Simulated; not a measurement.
Two members of one family (Series NbX4), computed with an electronic-structure code in the gas phase; def2 core potentials for Nb, no spin–orbit coupling. The two geometries come from different levels. HOMO and LUMO are taken over both spins. A negative affinity means that the extra electron isn't bound at that geometry and level; within about 0.2 eV of zero the sign isn't settled. Binding counts from free atoms in the multiplicity of their measured ground term, without zero-point energy. Sets without diffuse functions give affinities that are too small. The spins of the ions were chosen, not always searched. Names give formal oxidation states. A dash marks a value that wasn't run or was left out as unsound. The structures are stationary points that may keep the symmetry of their start. Remarks come from the PBE and PBE0 runs and from stability tests at other levels; not every state was tested. A HOMO above zero means that the electron is unbound at that level and held by the basis, or that self-interaction error raises the level; the energy of removing that electron tells which.

First: Nb(vinyl)4 (doublet, charge 0, PBE0-D4/def2-SVP geometry; oxidised ion singlet, reduced ion triplet).

```xyz
21

Nb   -0.034   -0.038    0.010
C    -0.077   -0.297   -2.077
C     1.010   -0.684   -2.773
H    -1.010   -0.120   -2.639
H     1.976   -0.882   -2.289
H     0.996   -0.836   -3.860
C     1.433   -1.278    0.857
C     1.990   -2.370    0.296
H     1.741   -1.023    1.887
H     1.741   -2.695   -0.722
H     2.729   -2.990    0.820
C    -1.914   -0.507    0.829
C    -2.873    0.422    1.022
H    -2.148   -1.549    1.099
H    -2.719    1.482    0.780
H    -3.858    0.177    1.441
C     0.461    1.957    0.434
C    -0.075    2.720    1.410
H     1.253    2.409   -0.187
H    -0.864    2.347    2.075
H     0.242    3.756    1.590
```

| level | HOMO (eV) | LUMO (eV) | gap (eV) | vertical IE (eV) | vertical EA (eV) | binding per atom (eV) |
| --- | --- | --- | --- | --- | --- | --- |
| PBE-D4/def2-SVP | -3.82 | -3.33 | 0.49 | – | – | 4.48 |
| PBE-D4/def2-TZVP | -3.92 | -3.42 | 0.50 | 6.20 | 1.07 | 4.44 |
| r2SCAN-D4/def2-TZVP | -4.12 | -3.27 | 0.85 | 6.23 | 1.09 | 4.32 |
| PBE0-D4/def2-TZVP | -4.91 | -2.39 | 2.52 | 6.33 | 1.14 | 4.33 |
| BHLYP-D4/def2-TZVP | -5.92 | -1.18 | 4.74 | – | – | 4.17 |

Metal–donor distances: 4 × C 2.10 Å. Remarks: HOMO above zero (-1 triplet).

Second: Nb(NHMe)4 (doublet, charge 0, r2SCAN-D4/def2-SVP geometry; oxidised ion singlet, reduced ion singlet).

```xyz
25

Nb    0.000    0.000    0.000
N    -0.542   -1.838    0.562
C    -1.829   -2.285    1.067
H     0.180   -2.538    0.749
H    -1.835   -2.453    2.162
H    -2.600   -1.526    0.851
H    -2.163   -3.226    0.588
N     0.474    1.191    1.531
C     1.719    1.253    2.277
H    -0.271    1.680    2.035
H     1.657    0.776    3.275
H     2.515    0.731    1.718
H     2.064    2.293    2.431
N    -1.526    0.902   -0.919
C    -2.510    0.324   -1.816
H    -1.539    1.925   -0.982
H    -2.333    0.571   -2.882
H    -2.491   -0.777   -1.731
H    -3.542    0.646   -1.571
N     1.594   -0.256   -1.175
C     2.621    0.708   -1.527
H     1.629   -1.065   -1.803
H     2.511    1.110   -2.555
H     2.577    1.569   -0.838
H     3.641    0.284   -1.447
```

Estimate the same table for the second.


```csv
level,HOMO (eV),LUMO (eV),gap (eV),vertical IE (eV),vertical EA (eV),binding per atom (eV)
PBE-D4/def2-SVP,-2.68,-1.30,1.37,–,–,4.04
PBE-D4/def2-TZVP,-2.84,-1.48,1.35,5.60,-0.52,4.01
r2SCAN-D4/def2-TZVP,-3.13,-1.07,2.06,–,–,3.89
PBE0-D4/def2-TZVP,-4.33,-0.40,3.92,5.90,-0.81,3.91
BHLYP-D4/def2-TZVP,-5.81,0.49,6.30,6.09,-0.98,3.79
```

Metal–donor distances: 4 × N 2.00 Å. Remarks: HOMO above zero (-1 singlet).

Wall times: PBE-D4/def2-SVP single point (2 runs, 21 to 25 atoms), 6 to 7 s each; PBE-D4/def2-TZVP single point (6 runs, 21 to 25 atoms), 6 to 15 s each; PBE0-D4/def2-TZVP single point (6 runs, 21 to 25 atoms), 11 to 43 s each; r2SCAN-D4/def2-TZVP single point (4 runs, 21 to 25 atoms), 12 to 28 s each; BHLYP-D4/def2-TZVP single point (4 runs, 21 to 25 atoms), 12 s to 2.1 min each; PBE0-D4/def2-SVP relaxation (21 atoms), 56 s; r2SCAN-D4/def2-SVP relaxation (25 atoms), 89 s. They ran on 4 threads of Arm Neoverse V2. Launch command: `dft run in.yaml --threads 4 --pin off --events-out ev --progress --plain --max-ram 6963MiB`. The times give a sense of scale, and aren't a controlled comparison. The hosts were shared, and the program was a development build.
